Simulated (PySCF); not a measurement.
A side-by-side comparison of computed properties.

First species: C5H6SSi.
InChI=1S/C5H6SSi/c1-4-7(5-2)6-3/h1-2,7H,3H3

Second species: C5H6SSi.
Geometry (GFN2-xTB, Å), atoms numbered from 1 in this order:
```xyz
13
C5H6SSi angstrom
C      3.978    0.333   -0.629
C      2.910   -0.058   -0.228
C      1.701   -0.481    0.220
C      0.622   -0.875    0.616
Si    -1.052   -1.334    1.233
S     -2.148    0.492    1.561
C     -2.057    1.216   -0.105
H      4.909    0.668   -0.976
H     -0.996   -1.959    2.542
H     -1.740   -2.097    0.192
H     -2.578    0.577   -0.812
H     -2.540    2.186   -0.054
H     -1.016    1.333   -0.393
```

Levels: B3LYP/def2-SVPD for dipole moment, HOMO energy, LUMO energy, HOMO–LUMO gap, static isotropic polarisability and electronic spatial extent ⟨r²⟩ about the centre of nuclear charge; TDDFT B3LYP/def2-SVPD for lowest singlet excitation; TDA B3LYP/def2-SVPD for lowest triplet excitation (Tamm–Dancoff); GFN2-xTB for rotational constant A and rotational constant C. Geometries: GFN2-xTB. All species are isolated and taken at one optimised geometry, non-relativistic unless stated. Electronic properties by PySCF.

Dipoles, sizes and rotational constants follow the conformer. The torsions of the flexible species, by atom-mapped SMILES:
- `[CH:1]#[C:2][SiH:3]([C:4]#[CH:5])[S:6][CH3:7]`: C2–Si3–S6–C7 -58°
- `[CH:1]#[C:2][C:3]#[C:4][SiH2:5][S:6][CH3:7]`: C4–Si5–S6–C7 58°

(1) Which of the two has the higher HOMO–LUMO gap, and by how much?

(2) Which has the higher rotational constant C?

(3) Which of the two has the higher S1 energy, and by how much?

(4) Which has the higher static isotropic polarisability?

(5) Which of the two has the higher ⟨r²⟩, and by how much?

(6) Which of the two has the higher T1 energy, and by how much?

(7) Which has the higher rotational constant A?

(8) Which of the two has the higher dipole moment, and by how much?

Results:

(1) The first: 5.58 eV against 5.00 eV, a difference of 0.58 eV.

(2) The first: 1.086 GHz against 0.661 GHz, a difference of 0.425 GHz.

(3) The first: 4.64 eV against 4.19 eV, a difference of 0.45 eV.

(4) The second: 115.9 au against 102.6 au, a difference of 13.3 au.

(5) The second: 1644 bohr² against 1183 bohr², a difference of 461 bohr².

(6) The first: 4.37 eV against 3.59 eV, a difference of 0.78 eV.

(7) The second: 3.687 GHz against 1.718 GHz, a difference of 1.969 GHz.

(8) The first: 1.91 D against 1.72 D, a difference of 0.19 D.

On the first: S1 lies 0.94 eV below the HOMO–LUMO gap; its leading configuration is HOMO→LUMO, weight 0.98.

On the second: In atomic units the dipole is 0.68 e·bohr (1 au = 2.5417 D). The 8 singlets span 4.19 to 6.14 eV, and their oscillator strengths add up to 0.28.

Of two timed runs behind this (TDDFT B3LYP/def2-SVPD; inputs of 13 atoms), the shorter took 29 s of wall time and the longer 31 s, on one thread of Arm Neoverse V2. The hosts were shared, so the times are rough.
